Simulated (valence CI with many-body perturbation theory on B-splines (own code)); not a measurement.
Results of a calculation; reference values are marked as such.
Fl LXXXIV: magnetic and hyperfine properties of the levels

Method: valence CI with perturbative core correlation (CI+MBPT): three valence electrons over a frozen Dirac-Fock core [Ar] 3d10, radial functions for each j: 11 s, 11 p, 9 d, 7 f, 5 g, 2 h, 1 i, with the one-electron correlation potential Σ1 (screened to all orders), the two-electron term Σ2, the three-electron term Σ3, Breit, model QED; selected single and double excitations, second order for the rest (own B-spline code, finite nucleus).

The last digits are not significant, and no measured levels were compared; by estimate large intervals hold to a few tenths of a per cent, small ones and those within an open d or f shell to about a per cent. The start configuration was taken from a lighter ion of the sequence.

A/g_I is the dipole constant over the nuclear g factor μ/I (μ in nuclear magnetons, uniformly magnetised nucleus), B/Q the quadrupole constant per barn. Both hold the static response of the core; the bare values leave it out. Large factors of s and p1/2 electrons are usually good to 5 to 10 %; those of open d and f shells near neutrality can be off by tens of per cent, and small factors of p3/2, d and f electrons come from cancelling terms and can be off by a factor of two or in sign, in half-filled shells by more. B is blank for J = 1/2, where it vanishes, and for nearly pure S terms. Energies count from the lowest level.

Levels are named by their leading jj configuration (3d3/2^4 stands for four electrons in 3d with j = 3/2), which in mixed levels can hold well under half, so a name can repeat and another be missing. Letters in brackets count levels of one name in rising energy.

| Level | E (eV) | g | A/g_I (MHz) | A/g_I bare | B/Q (MHz/b) | B/Q bare |
| --- | --- | --- | --- | --- | --- | --- |
| (4s^2 4p1/2) J=1/2 | 0.0 | 0.642 | 1.12e+07 | 1.10e+07 |  |  |
| (4s 4p1/2^2) J=1/2 | 215.7 | 2.013 | 2.48e+07 | 2.42e+07 |  |  |
| (4s^2 4p3/2) J=3/2 | 1073.9 | 1.318 | 329000 | 316000 | 808000 | 791000 |
| (4s 4p1/2 4p3/2) J=3/2 [a] | 1262.1 | 1.605 | 4240000 | 4130000 | 669000 | 654000 |
| (4s 4p1/2 4p3/2) J=5/2 | 1278.7 | 1.320 | 7390000 | 7210000 | 738000 | 723000 |
| (4s 4p1/2 4p3/2) J=3/2 [b] | 1298.5 | 1.019 | 1190000 | 1160000 | 355000 | 347000 |
| (4s 4p1/2 4p3/2) J=1/2 | 1301.7 | 1.307 | -1.14e+07 | -1.12e+07 |  |  |
| (4s^2 4d3/2) J=3/2 | 1390.8 | 0.793 | 136000 | 137000 | 161000 | 159000 |
| (4p1/2^2 4p3/2) J=3/2 | 1513.5 | 1.303 | 444000 | 424000 | 763000 | 747000 |
| (4s 4p1/2 4d3/2) J=3/2 [a] | 1562.7 | 0.515 | -1580000 | -1540000 | 147000 | 145000 |
| (4s^2 4d5/2) J=5/2 | 1576.2 | 1.187 | 90200 | 90300 | 142000 | 139000 |
| (4s 4p1/2 4d3/2) J=5/2 | 1579.3 | 1.003 | 7290000 | 7120000 | 120000 | 119000 |
| (4s 4p1/2 4d3/2) J=1/2 | 1603.1 | 0.425 | -1.17e+07 | -1.14e+07 |  |  |
| (4s 4p1/2 4d3/2) J=3/2 [b] | 1608.3 | 1.223 | 6490000 | 6340000 | 99600 | 98100 |
| (4s 4p1/2 4d5/2) J=5/2 [a] | 1765.9 | 1.347 | 1950000 | 1900000 | 134000 | 131000 |
| (4s 4p1/2 4d5/2) J=7/2 | 1779.8 | 1.224 | 5150000 | 5030000 | 80400 | 78000 |
| (4s 4p1/2 4d5/2) J=5/2 [b] | 1790.1 | 1.033 | 261000 | 259000 | 133000 | 130000 |
| (4s 4p1/2 4d5/2) J=3/2 | 1792.6 | 1.121 | -7020000 | -6840000 | 72500 | 70700 |
| (4p1/2^2 4d3/2) J=3/2 | 1808.8 | 0.780 | 170000 | 166000 | 155000 | 153000 |
| (4s^2 4f5/2) J=5/2 | 1889.9 | 0.844 | 26800 | 32400 | 48400 | 43200 |
| (4s^2 4f7/2) J=7/2 | 1951.7 | 1.131 | 64800 | 65700 | 52800 | 43500 |
| (4p1/2^2 4d5/2) J=5/2 | 2010.0 | 1.183 | -16700 | -10500 | 119000 | 116000 |
| (4s 4p1/2 4f5/2) J=5/2 [a] | 2076.8 | 0.693 | -1270000 | -1230000 | 45300 | 40200 |
| (4s 4p1/2 4f5/2) J=7/2 | 2091.4 | 0.984 | 5130000 | 5010000 | -486 | -4710 |
| (4s 4p1/2 4f5/2) J=5/2 [b] | 2100.1 | 1.057 | 3310000 | 3240000 | 68200 | 63700 |
| (4s 4p1/2 4f5/2) J=3/2 | 2100.7 | 0.650 | -7140000 | -6960000 | 7780 | 5230 |
| (4s 4p1/2 4f7/2) J=7/2 [a] | 2142.3 | 1.219 | 999000 | 979000 | 41900 | 32800 |
| (4s 4p1/2 4f7/2) J=9/2 | 2157.0 | 1.173 | 4020000 | 3930000 | -14800 | -22800 |
| (4s 4p1/2 4f7/2) J=7/2 [b] | 2161.5 | 1.047 | 226000 | 225000 | 82500 | 73800 |
| (4s 4p1/2 4f7/2) J=5/2 | 2164.4 | 1.067 | -4960000 | -4840000 | 13000 | 6500 |
| (4p1/2^2 4f5/2) J=5/2 | 2320.0 | 0.842 | 43800 | 45300 | 22300 | 17500 |
| (4s 4p3/2^2) J=5/2 | 2344.7 | 1.445 | 5240000 | 5110000 | 76700 | 75200 |
| (4s 4p3/2^2) J=1/2 | 2374.8 | 1.962 | 2.48e+07 | 2.42e+07 |  |  |
| (4s 4p3/2^2) J=3/2 | 2379.8 | 1.187 | -4560000 | -4460000 | -59900 | -58700 |
| (4p1/2^2 4f7/2) J=7/2 | 2386.0 | 1.130 | 15700 | 21500 | 16900 | 8180 |
| (4p1/2 4p3/2^2) J=3/2 | 2578.0 | 1.447 | -1730000 | -1700000 | 16800 | 16400 |
| (4p1/2 4p3/2^2) J=5/2 | 2580.5 | 1.179 | 2650000 | 2580000 | 14200 | 14000 |
| (4p1/2 4p3/2^2) J=1/2 | 2595.5 | 0.650 | 1.13e+07 | 1.10e+07 |  |  |
| (4s 4p3/2 4d3/2) J=3/2 [a] | 2652.8 | 1.257 | 2270000 | 2210000 | 6840 | 5830 |
| (4s 4p3/2 4d3/2) J=1/2 [a] | 2653.5 | 2.179 | 1.12e+07 | 1.09e+07 |  |  |

The calculation behind this took 83 s of wall time on one thread of Intel Xeon 6975P-C (Granite Rapids). The host was shared with other jobs.
